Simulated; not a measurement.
Saddle point of CH₁₀AlO₃Si, doublet (CH₆AlOSi ([CH3][Al][O][SiH3]) + H₂O + H₂O → CH₄AlO ([CH3][Al][OH]) + SiH₄O ([OH][SiH3]) + H₂O (still joined by a long Al–O bond); bonds formed: O2–H7, H5–O8; dative contacts that become bonds: Al1–O6; bonds broken: H5–O6, H7–O8; bonds weakened to dative contacts: Al1–O2), PBE0-D4/def2-TZVP structure:

```csv
atom,x (Å),y (Å),z (Å)
Al1,0.1546,1.2778,0.2609
O2,0.6755,-0.4139,-0.3522
Si3,0.4769,-1.1096,-1.8397
C4,-1.6340,1.6220,-0.4955
H5,0.6601,-0.4816,2.1055
O6,0.1027,0.7160,2.0078
H7,0.9579,-1.0939,0.6461
O8,1.0663,-1.4526,1.7526
H9,-0.8787,-1.6999,-1.9734
H10,1.4927,-2.1840,-1.9872
H11,0.6756,-0.0780,-2.8875
H12,-1.6028,1.7258,-1.5852
H13,-2.0676,2.5449,-0.0996
H14,-2.3180,0.7998,-0.2532
H15,0.2446,1.3537,2.7076
H16,1.9944,-1.5262,1.9928
```

Energies are electronic, without zero-point energy. Barriers and step energies count from the start structure reached by relaxing down the imaginary mode; all methods use the PBE0-D4 structures, on which another method's saddle can fall below an end. Program: an electronic-structure code. Basis: def2-TZVPP, with def2-QZVPP for the basis limit. Cores are frozen in the correlated methods; orbitals are unrestricted. B3LYP uses VWN-RPA correlation. Extrapolation: Hartree–Fock as exp(−7.88 √X), correlation as X^−2.97.

| method | barrier (eV) | step energy (eV) |
| --- | --- | --- |
| SPW92 | -0.022 | 0.087 |
| PBE-D4 | 0.203 | 0.148 |
| BLYP-D4 | 0.274 | 0.145 |
| r2SCAN-D4 | 0.241 | 0.176 |
| B97M-V | 0.430 | 0.232 |
| PBE0-D4 | 0.282 | 0.174 |
| B3LYP-D4 | 0.327 | 0.165 |
| r2SCAN0-D4 | 0.299 | 0.188 |
| BHLYP-D4 | 0.427 | 0.191 |
| CAM-B3LYP-D4 | ? | 0.164 |
| wB97X-V | ? | 0.180 |
| wB97M-V | 0.369 | 0.183 |
| B2PLYP | ? | 0.191 |
| PBE-QIDH | 0.335 | 0.196 |
| RPA on PBE | 0.363 | 0.194 |
| HF | 0.711 | 0.283 |
| MP2 | 0.325 | 0.186 |
| CCSD | 0.429 | 0.204 |
| CCSD(T) | 0.376 | 0.193 |

Fill in the withheld barriers. (An estimate is asked for; the value comes from the calculation.)

By the calculation: wB97X-V 0.349; CAM-B3LYP-D4 0.316; B2PLYP 0.359 eV. Each is the energy of the saddle less that of the start structure, by the same method.

For comparison, the barrier by CCSD(T) at an estimated basis limit (MP2 extrapolated from triple and quadruple zeta, plus CCSD(T) − MP2 in triple zeta) is 0.387 eV.

No T1 diagnostic of these runs exceeds 0.013. ⟨S²⟩ of the unrestricted Hartree–Fock references: 0.75 (a pure state has 0.75).

Labels in which every atom is bracketed show which atoms are joined, not bond orders.

For scale, one of the runs: CCSD(T)/def2-TZVPP, 348 basis functions, launched by `dft run in.yaml --threads 4 --pin off --events-out ev --progress --plain --max-ram 66560MiB --backend cuda --devices 0, --max-vram 37GiB`. Time: 30 s of wall clock on 4 CPU threads of an AMD EPYC 7R13 and a share of one NVIDIA H100; the host was shared. Peak host memory: 0.88 GiB.
